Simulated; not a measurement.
## Nudged elastic band run: C2H6AlBO

input.yaml

```yaml
crystal:
  periodic: [false, false, false]
  atoms:
    - { symbol: C, position_ang: [-1.014078, 0.696913, 0.850622] }
    - { symbol: C, position_ang: [-0.029396, 0.010172, 0.22088] }
    - { symbol: Al, position_ang: [1.129077, -1.090737, 1.342426] }
    - { symbol: B, position_ang: [0.145554, 0.191903, -1.320706] }
    - { symbol: O, position_ang: [-0.932971, 0.523557, -2.077866] }
    - { symbol: H, position_ang: [-1.191353, 0.632961, 1.933939] }
    - { symbol: H, position_ang: [-1.695721, 1.369323, 0.308688] }
    - { symbol: H, position_ang: [2.366123, -1.889768, 0.747912] }
    - { symbol: H, position_ang: [0.787523, -1.177348, 2.892764] }
    - { symbol: H, position_ang: [1.223753, 0.046202, -1.864196] }
    - { symbol: H, position_ang: [-0.723111, 0.629823, -3.013763] }
basis:
  gaussian: { orbitals: def2-SVP }
hamiltonian:
  xc: b3lyp
  dispersion: d4
neb:
  order_check: false
  images: 7
  f_tol: 0.03
  max_iterations: 56
  final_atoms:
    - { symbol: C, position_ang: [-1.48175797, 0.32796787, 0.63726253] }
    - { symbol: C, position_ang: [-0.64059992, -0.62356154, 0.18751869] }
    - { symbol: Al, position_ang: [1.32513537, -0.78212922, 0.6994382] }
    - { symbol: B, position_ang: [1.2742296, 0.49333494, -1.0250433] }
    - { symbol: O, position_ang: [0.80497664, 1.21775043, -1.98476767] }
    - { symbol: H, position_ang: [-1.1352433, 1.14083027, 1.29029948] }
    - { symbol: H, position_ang: [-2.55729417, 0.33599266, 0.41083895] }
    - { symbol: H, position_ang: [1.98675658, -2.19428279, 0.38493582] }
    - { symbol: H, position_ang: [1.72720594, 0.09361237, 1.96915598] }
    - { symbol: H, position_ang: [-1.08428648, -1.3936134, -0.46632273] }
    - { symbol: H, position_ang: [-0.15372229, 1.3270994, -2.08261594] }
  initial_path:
    images:
      - { positions_ang: [[-1.014078, 0.696913, 0.850622], [-0.029396, 0.010172, 0.22088], [1.129077, -1.090737, 1.342426], [0.145554, 0.191903, -1.320706], [-0.932971, 0.523557, -2.077866], [-1.191353, 0.632961, 1.933939], [-1.695721, 1.369323, 0.308688], [2.366123, -1.889768, 0.747912], [0.787523, -1.177348, 2.892764], [1.223753, 0.046202, -1.864196], [-0.723111, 0.629823, -3.013763]] }
      - { positions_ang: [[-1.01157572, 0.6782492, 0.80355505], [-0.01038002, 0.03867189, 0.19560457], [1.1485103, -1.06750734, 1.31052112], [0.23810411, 0.23818765, -1.33645314], [-0.79695589, 0.68829289, -2.12643779], [-1.22154747, 0.6019416, 1.87307033], [-1.69512925, 1.34938013, 0.24732846], [2.42283543, -1.82206177, 0.70723206], [0.81136125, -1.19568947, 2.87096017], [0.98336614, -0.17703133, -1.60375851], [-0.80318887, 0.61056754, -2.92092232]] }
      - { positions_ang: [[-1.00907344, 0.65958541, 0.7564881], [0.00863596, 0.06717178, 0.17032914], [1.1679436, -1.04427767, 1.27861624], [0.33065421, 0.2844723, -1.35220029], [-0.66094077, 0.85302878, -2.17500958], [-1.25174195, 0.57092219, 1.81220166], [-1.6945375, 1.32943725, 0.18596893], [2.47954786, -1.75435553, 0.66655213], [0.83519949, -1.21403094, 2.84915635], [0.74297928, -0.40026466, -1.34332103], [-0.88326674, 0.59131209, -2.82808164]] }
      - { positions_ang: [[-1.00657116, 0.64092161, 0.70942115], [0.02765194, 0.09567167, 0.14505371], [1.1873769, -1.02104801, 1.24671136], [0.42320432, 0.33075696, -1.36794743], [-0.52492566, 1.01776467, -2.22358137], [-1.28193642, 0.53990279, 1.75133299], [-1.69394574, 1.30949438, 0.12460939], [2.53626028, -1.6866493, 0.62587219], [0.85903774, -1.2323724, 2.82735252], [0.50259241, -0.623498, -1.08288354], [-0.9633446, 0.57205663, -2.73524096]] }
      - { positions_ang: [[-1.00406888, 0.62225781, 0.6623542], [0.04666792, 0.12417156, 0.11977828], [1.2068102, -0.99781834, 1.21480648], [0.51575442, 0.37704161, -1.38369458], [-0.38891055, 1.18250056, -2.27215316], [-1.31213089, 0.50888338, 1.69046432], [-1.69335399, 1.28955151, 0.06324985], [2.59297271, -1.61894306, 0.58519225], [0.88287599, -1.25071387, 2.80554869], [0.26220555, -0.84673133, -0.82244605], [-1.04342247, 0.55280117, -2.64240028]] }
      - { positions_ang: [[-1.12349116, 0.54868533, 0.65608128], [-0.12514904, -0.06276171, 0.13671338], [1.23639149, -0.94389606, 1.08596441], [0.70537321, 0.40611494, -1.29403176], [-0.09043875, 1.19131303, -2.20030679], [-1.26790899, 0.6668701, 1.59042311], [-1.90933904, 1.0511618, 0.15014713], [2.44141868, -1.76277799, 0.53512814], [1.09395848, -0.91463231, 2.59645052], [-0.07441746, -0.98345185, -0.73341522], [-0.82099743, 0.74637573, -2.5024542]] }
      - { positions_ang: [[-1.24291343, 0.47511284, 0.64980837], [-0.296966, -0.24969499, 0.15364849], [1.26597278, -0.88997378, 0.95712234], [0.89499201, 0.43518828, -1.20436894], [0.20803305, 1.2001255, -2.12846042], [-1.22368709, 0.82485683, 1.4903819], [-2.12532408, 0.81277209, 0.2370444], [2.28986465, -1.90661292, 0.48506403], [1.30504097, -0.57855075, 2.38735234], [-0.41104047, -1.12017237, -0.64438439], [-0.59857238, 0.93995029, -2.36250811]] }
      - { positions_ang: [[-1.3623357, 0.40154036, 0.64353545], [-0.46878296, -0.43662827, 0.17058359], [1.29555407, -0.8360515, 0.82828027], [1.0846108, 0.46426161, -1.11470612], [0.50650485, 1.20893797, -2.05661405], [-1.1794652, 0.98284355, 1.39034069], [-2.34130913, 0.57438238, 0.32394168], [2.13831062, -2.05044786, 0.43499993], [1.51612345, -0.24246919, 2.17825416], [-0.74766347, -1.25689288, -0.55535356], [-0.37614733, 1.13352484, -2.22256202]] }
      - { positions_ang: [[-1.48175797, 0.32796787, 0.63726253], [-0.64059992, -0.62356154, 0.18751869], [1.32513537, -0.78212922, 0.6994382], [1.2742296, 0.49333494, -1.0250433], [0.80497664, 1.21775043, -1.98476767], [-1.1352433, 1.14083027, 1.29029948], [-2.55729417, 0.33599266, 0.41083895], [1.98675658, -2.19428279, 0.38493582], [1.72720594, 0.09361237, 1.96915598], [-1.08428648, -1.3936134, -0.46632273], [-0.15372229, 1.3270994, -2.08261594]] }
```

Command:

```bash
$ dft run input.yaml --threads 2 --pin off --max-ram 3072MiB --backend cpu --events-out ev --progress --plain --runs-dir out
```

Output, in part (warnings, iteration lines):

```
NEB end point (image 0): max|allowed force component| = 1.798e-2 eV/Å (the criterion of neb.relax_end_points is 1.000e-2)
NEB end point (image 8): max|allowed force component| = 1.046e-2 eV/Å (the criterion of neb.relax_end_points is 1.000e-2)
NEB iter   1: max|band force component| = 2.601e1 eV/Å  barrier→ = 8.3209 eV  barrier← = 6.6624 eV  Δτ_max = 0.2000 Å  (255 SCF iters)
NEB iter   2: max|band force component| = 4.823e0 eV/Å  barrier→ = 3.8159 eV  barrier← = 2.1575 eV  Δτ_max = 0.2000 Å  (257 SCF iters)
NEB iter   3: max|band force component| = 2.838e0 eV/Å  barrier→ = 3.3899 eV  barrier← = 1.7315 eV  Δτ_max = 0.2000 Å  (227 SCF iters)
NEB iter   4: max|band force component| = 1.668e0 eV/Å  barrier→ = 3.2320 eV  barrier← = 1.5735 eV  Δτ_max = 0.1982 Å  (217 SCF iters)
NEB iter   5: max|band force component| = 6.799e-1 eV/Å  barrier→ = 3.1861 eV  barrier← = 1.5277 eV  Δτ_max = 0.1979 Å  (212 SCF iters)
NEB iter   6: max|band force component| = 6.755e-1 eV/Å  barrier→ = 3.2139 eV  barrier← = 1.5555 eV  Δτ_max = 0.1013 Å  (211 SCF iters)
NEB iter   7: max|band force component| = 5.112e-1 eV/Å  barrier→ = 3.2583 eV  barrier← = 1.5999 eV  CI = image 5  Δτ_max = 0.1031 Å  (215 SCF iters)
NEB iter   8: max|band force component| = 1.451e0 eV/Å  barrier→ = 3.4900 eV  barrier← = 1.8315 eV  CI = image 5  Δτ_max = 0.0503 Å  (213 SCF iters)
NEB iter   9: max|band force component| = 1.485e0 eV/Å  barrier→ = 3.4696 eV  barrier← = 1.8112 eV  CI = image 5  Δτ_max = 0.1009 Å  (222 SCF iters)
NEB iter  10: max|band force component| = 1.429e0 eV/Å  barrier→ = 3.4194 eV  barrier← = 1.7609 eV  CI = image 5  Δτ_max = 0.1971 Å  (209 SCF iters)
NEB iter  11: max|band force component| = 1.752e0 eV/Å  barrier→ = 3.3828 eV  barrier← = 1.7244 eV  CI = image 5  Δτ_max = 0.2000 Å  (211 SCF iters)
NEB iter  12: max|band force component| = 2.442e0 eV/Å  barrier→ = 3.3773 eV  barrier← = 1.7189 eV  CI = image 5  Δτ_max = 0.2000 Å  (208 SCF iters)
NEB iter  13: max|band force component| = 3.054e0 eV/Å  barrier→ = 3.3686 eV  barrier← = 1.7101 eV  CI = image 5  Δτ_max = 0.2000 Å  (209 SCF iters)
NEB iter  14: max|band force component| = 3.730e0 eV/Å  barrier→ = 3.3435 eV  barrier← = 1.6851 eV  CI = image 5  Δτ_max = 0.1958 Å  (214 SCF iters)
NEB iter  15: max|band force component| = 4.050e0 eV/Å  barrier→ = 3.1753 eV  barrier← = 1.5168 eV  CI = image 5  Δτ_max = 0.2000 Å  (217 SCF iters)
NEB iter  16: max|band force component| = 4.047e0 eV/Å  barrier→ = 2.5415 eV  barrier← = 0.8831 eV  CI = image 5  Δτ_max = 0.2000 Å  (219 SCF iters)
NEB iter  17: max|band force component| = 3.035e0 eV/Å  barrier→ = 2.5303 eV  barrier← = 0.8719 eV  CI = image 4  Δτ_max = 0.2000 Å  (214 SCF iters)
NEB iter  18: max|band force component| = 2.648e0 eV/Å  barrier→ = 3.0173 eV  barrier← = 1.3589 eV  CI = image 4  Δτ_max = 0.1999 Å  (213 SCF iters)
NEB iter  19: max|band force component| = 2.121e0 eV/Å  barrier→ = 3.1646 eV  barrier← = 1.5061 eV  CI = image 4  Δτ_max = 0.1997 Å  (209 SCF iters)
NEB iter  20: max|band force component| = 2.593e0 eV/Å  barrier→ = 3.2130 eV  barrier← = 1.5546 eV  CI = image 4  Δτ_max = 0.1019 Å  (216 SCF iters)
NEB iter  21: max|band force component| = 2.114e0 eV/Å  barrier→ = 3.2367 eV  barrier← = 1.5783 eV  CI = image 4  Δτ_max = 0.1991 Å  (211 SCF iters)
NEB iter  22: max|band force component| = 2.525e0 eV/Å  barrier→ = 3.2863 eV  barrier← = 1.6279 eV  CI = image 4  Δτ_max = 0.1013 Å  (212 SCF iters)
NEB iter  23: max|band force component| = 1.954e0 eV/Å  barrier→ = 3.2893 eV  barrier← = 1.6309 eV  CI = image 4  Δτ_max = 0.2000 Å  (209 SCF iters)
NEB iter  24: max|band force component| = 1.832e0 eV/Å  barrier→ = 3.3386 eV  barrier← = 1.6801 eV  CI = image 4  Δτ_max = 0.1998 Å  (212 SCF iters)
NEB iter  25: max|band force component| = 1.464e0 eV/Å  barrier→ = 3.3831 eV  barrier← = 1.7247 eV  CI = image 4  Δτ_max = 0.1908 Å  (211 SCF iters)
NEB iter  26: max|band force component| = 7.914e-1 eV/Å  barrier→ = 3.3223 eV  barrier← = 1.6639 eV  CI = image 4  Δτ_max = 0.1607 Å  (214 SCF iters)
NEB iter  27: max|band force component| = 9.110e-1 eV/Å  barrier→ = 3.1294 eV  barrier← = 1.4709 eV  CI = image 4  Δτ_max = 0.0799 Å  (213 SCF iters)
NEB iter  28: max|band force component| = 8.682e-1 eV/Å  barrier→ = 3.0164 eV  barrier← = 1.3580 eV  CI = image 4  Δτ_max = 0.1608 Å  (216 SCF iters)
NEB iter  29: max|band force component| = 2.231e0 eV/Å  barrier→ = 3.0904 eV  barrier← = 1.4320 eV  CI = image 4  Δτ_max = 0.0792 Å  (211 SCF iters)
NEB iter  30: max|band force component| = 2.041e0 eV/Å  barrier→ = 2.9697 eV  barrier← = 1.3113 eV  CI = image 4  Δτ_max = 0.1580 Å  (204 SCF iters)
NEB iter  31: max|band force component| = 1.598e0 eV/Å  barrier→ = 2.3871 eV  barrier← = 0.7287 eV  CI = image 4  Δτ_max = 0.1586 Å  (195 SCF iters)
NEB iter  32: max|band force component| = 1.845e0 eV/Å  barrier→ = 1.9415 eV  barrier← = 0.2831 eV  CI = image 4  Δτ_max = 0.2000 Å  (206 SCF iters)
NEB iter  33: max|band force component| = 2.187e0 eV/Å  barrier→ = 1.7462 eV  barrier← = 0.0878 eV  CI = image 7  Δτ_max = 0.1986 Å  (206 SCF iters)
NEB iter  34: max|band force component| = 2.102e0 eV/Å  barrier→ = 1.7753 eV  barrier← = 0.1169 eV  CI = image 7  Δτ_max = 0.2000 Å  (212 SCF iters)
NEB iter  35: max|band force component| = 1.384e0 eV/Å  barrier→ = 1.8010 eV  barrier← = 0.1426 eV  CI = image 7  Δτ_max = 0.2000 Å  (204 SCF iters)
NEB iter  36: max|band force component| = 1.133e0 eV/Å  barrier→ = 1.8440 eV  barrier← = 0.1856 eV  CI = image 7  Δτ_max = 0.2000 Å  (210 SCF iters)
NEB iter  37: max|band force component| = 1.094e0 eV/Å  barrier→ = 1.9755 eV  barrier← = 0.3170 eV  CI = image 7  Δτ_max = 0.1992 Å  (209 SCF iters)
NEB iter  38: max|band force component| = 1.504e0 eV/Å  barrier→ = 2.2122 eV  barrier← = 0.5538 eV  CI = image 7  Δτ_max = 0.1007 Å  (209 SCF iters)
NEB iter  39: max|band force component| = 1.569e0 eV/Å  barrier→ = 2.2526 eV  barrier← = 0.5941 eV  CI = image 7  Δτ_max = 0.1979 Å  (209 SCF iters)
NEB iter  40: max|band force component| = 1.617e0 eV/Å  barrier→ = 2.2874 eV  barrier← = 0.6290 eV  CI = image 7  Δτ_max = 0.1978 Å  (204 SCF iters)
NEB iter  41: max|band force component| = 1.633e0 eV/Å  barrier→ = 2.2669 eV  barrier← = 0.6085 eV  CI = image 7  Δτ_max = 0.1982 Å  (205 SCF iters)
NEB iter  42: max|band force component| = 1.655e0 eV/Å  barrier→ = 2.2788 eV  barrier← = 0.6204 eV  CI = image 7  Δτ_max = 0.2000 Å  (215 SCF iters)
NEB iter  43: max|band force component| = 1.693e0 eV/Å  barrier→ = 2.2847 eV  barrier← = 0.6263 eV  CI = image 7  Δτ_max = 0.2000 Å  (198 SCF iters)
NEB iter  44: max|band force component| = 2.188e0 eV/Å  barrier→ = 2.6161 eV  barrier← = 0.9576 eV  CI = image 7  Δτ_max = 0.2000 Å  (205 SCF iters)
NEB iter  45: max|band force component| = 2.123e0 eV/Å  barrier→ = 2.5882 eV  barrier← = 0.9298 eV  CI = image 7  Δτ_max = 0.2000 Å  (205 SCF iters)
NEB iter  46: max|band force component| = 1.987e0 eV/Å  barrier→ = 2.6368 eV  barrier← = 0.9783 eV  CI = image 7  Δτ_max = 0.2000 Å  (204 SCF iters)
NEB iter  47: max|band force component| = 1.909e0 eV/Å  barrier→ = 2.5899 eV  barrier← = 0.9314 eV  CI = image 7  Δτ_max = 0.1986 Å  (209 SCF iters)
NEB iter  48: max|band force component| = 2.224e0 eV/Å  barrier→ = 2.3785 eV  barrier← = 0.7200 eV  CI = image 7  Δτ_max = 0.1998 Å  (206 SCF iters)
NEB iter  49: max|band force component| = 2.246e0 eV/Å  barrier→ = 2.3227 eV  barrier← = 0.6642 eV  CI = image 7  Δτ_max = 0.1975 Å  (205 SCF iters)
NEB iter  50: max|band force component| = 1.933e0 eV/Å  barrier→ = 2.3388 eV  barrier← = 0.6804 eV  CI = image 7  Δτ_max = 0.1998 Å  (210 SCF iters)
NEB iter  51: max|band force component| = 1.621e0 eV/Å  barrier→ = 2.3016 eV  barrier← = 0.6432 eV  CI = image 7  Δτ_max = 0.2000 Å  (205 SCF iters)
NEB iter  52: max|band force component| = 2.477e0 eV/Å  barrier→ = 2.2867 eV  barrier← = 0.6282 eV  CI = image 7  Δτ_max = 0.2000 Å  (208 SCF iters)
NEB iter  53: max|band force component| = 2.497e0 eV/Å  barrier→ = 2.2817 eV  barrier← = 0.6232 eV  CI = image 7  Δτ_max = 0.1988 Å  (206 SCF iters)
NEB iter  54: max|band force component| = 2.437e0 eV/Å  barrier→ = 2.7275 eV  barrier← = 1.0690 eV  CI = image 4  Δτ_max = 0.2000 Å  (206 SCF iters)
NEB iter  55: max|band force component| = 1.972e0 eV/Å  barrier→ = 2.1055 eV  barrier← = 0.4470 eV  CI = image 7  Δτ_max = 0.2000 Å  (212 SCF iters)
NEB iter  56: max|band force component| = 1.081e0 eV/Å  barrier→ = 2.2710 eV  barrier← = 0.6125 eV  CI = image 7  Δτ_max = 0.1993 Å  (210 SCF iters)
Error: NEB band did not converge after 56 iterations: max|band force component| = 1.08e0 eV/Å (threshold 3.0e-2); raise `neb.max_iterations` in a new run, which can start from the last band evaluated (`neb.initial_path`, with `crystal.atoms` and `neb.final_atoms` set to its first and last images), …
```

The run ended unconverged. The band didn't meet its force threshold, so its energies are provisional: the largest band force was still 1.08 eV/Å, and over the last iterations the top moved between 2.11 and 2.73 eV. Neighbouring images lie up to 2.3 Å apart, so the band is torn or far too coarse. The orbitals stay closed-shell, which can raise the energy where a bond breaks towards radicals; this wasn't checked here.

Final band (atoms are numbered from 1 in the order of the input):

```
image  path coordinate (Å)  energy (kcal/mol)  C2–B4 (Å)  B4–H10 (Å)  C2–H10 (Å)
    0                 0.00                0.0       1.56        1.22        2.43
    1                 2.27                0.3       1.55        1.22        2.42
    2                 4.55                2.7       1.55        1.22        2.40
    3                 6.86                1.4       1.53        1.22        2.40
    4                 9.20               46.7       1.45        1.89        1.16
    5                11.25               15.1       1.52        2.13        1.10
    6                13.31                9.6       1.52        2.19        1.10
    7                15.37               52.4       1.94        2.59        1.11
    8                17.07               38.2       2.53        3.07        1.10
```

Time of the run: 28 min on 2 threads of Arm Neoverse N1 (shared host), peak memory 0.24 GiB.
